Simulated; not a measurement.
Reaction (substitution at a C–F bond): `CCF` + `BN[SiH3]` → `BN([SiH3])CC` + H–F

Gas-phase electronic energies from the program, PBE0-D4/def2-TZVP geometries. CCSD(T)/CBS adds triple-zeta CCSD(T) − MP2 to the extrapolated MP2 energy (def2 sets, frozen cores). This one scheme is used for every species. Functionals use def2-TZVPP. HSE06 is defined as in plane-wave codes. Each species was taken in one conformer, which may not be the lowest.

`CCF`:

Cartesian coordinates in Å:
```
C 0.580 0.062 -0.502
C -0.552 -0.131 0.468
F -0.956 1.093 0.978
H 0.896 -0.905 -0.902
H 1.437 0.527 -0.009
H 0.272 0.695 -1.336
H -0.254 -0.756 1.316
H -1.422 -0.586 -0.014
```

`BN[SiH3]`:

Cartesian coordinates in Å:
```
B 0.710 -1.257 0.588
N 0.449 -0.283 -0.382
Si -0.700 1.025 -0.264
H 0.103 -1.225 1.620
H 1.531 -2.102 0.373
H 0.982 -0.345 -1.239
H -0.009 2.335 -0.397
H -1.360 0.922 1.056
H -1.706 0.930 -1.355
```

`BN([SiH3])CC`:

```xyz
15

B     1.119    0.256    1.501
N     0.552   -0.150    0.292
Si    0.422   -1.833   -0.166
C     0.045    0.834   -0.672
C    -1.431    1.125   -0.483
H     1.215    1.429    1.736
H     1.503   -0.568    2.280
H     1.210   -2.065   -1.407
H     0.927   -2.676    0.939
H    -0.993   -2.181   -0.470
H     0.625    1.753   -0.558
H     0.227    0.470   -1.690
H    -1.777    1.848   -1.225
H    -2.032    0.219   -0.587
H    -1.612    1.539    0.511
```

H–F:

Cartesian coordinates in Å:
```
F -0.309 -0.205 -0.272
H 0.309 0.205 0.272
```

```tsv
level	ΔE (kJ/mol)
HSE06-D4	-8.6
ωB97X-V	-1.5
BLYP	17.5
HSE06	-0.1
RPA@PBE/def2-TZVPP	-10.0
CCSD(T)/def2-SVP	-7.4
SCS-MP2/def2-QZVPP	-14.2
HF/CBS(def2)	21.3
```

Problem. What does CCSD(T)/CBS give? (An estimate is asked.)

Solution. The program gave: -16.2 kJ/mol. The listed levels differ from it by 7.6, 14.7, 33.7, 16.1, 6.2, 8.8, 2.0, 37.5 kJ/mol.

Largest T1 diagnostic among the species: 0.012.

At CCSD(T), def2-SVP lies +8.8 kJ/mol from the extrapolated value and def2-TZVPP +2.4 kJ/mol. From BLYP to BHLYP (50 % exact exchange), in def2-TZVPP and without D4, ΔE moves by −5.8 kJ/mol.

CCSD(T)/CBS has its own doubt, a few kJ/mol and more with outer-core shells, so smaller differences from it don't rank the levels.

Wall times of runs on species here (2 to 15 atoms): CCSD(T)/def2-QZVPP single point, 0.75 s on 2 threads; PBE0-D4/def2-TZVPP single point (4 runs), 0.15 to 7 s each on 2 to 4 threads; HSE06-D4/def2-TZVPP single point, 1.7 s on 2 threads; PBE0-D4/def2-TZVP relaxation (4 runs), 0.76 to 71 s each on 2 to 4 threads; MP2/def2-QZVPP single point (3 runs), 6 to 62 s each on 2 to 4 threads; PBE0-D4/def2-TZVP vibrational analysis (4 runs), 1.2 s to 7.2 min each on 2 to 4 threads. They ran on Arm Neoverse N1 or Arm Neoverse V2 (where recorded). Some hosts were shared with other jobs. The program was a development build.
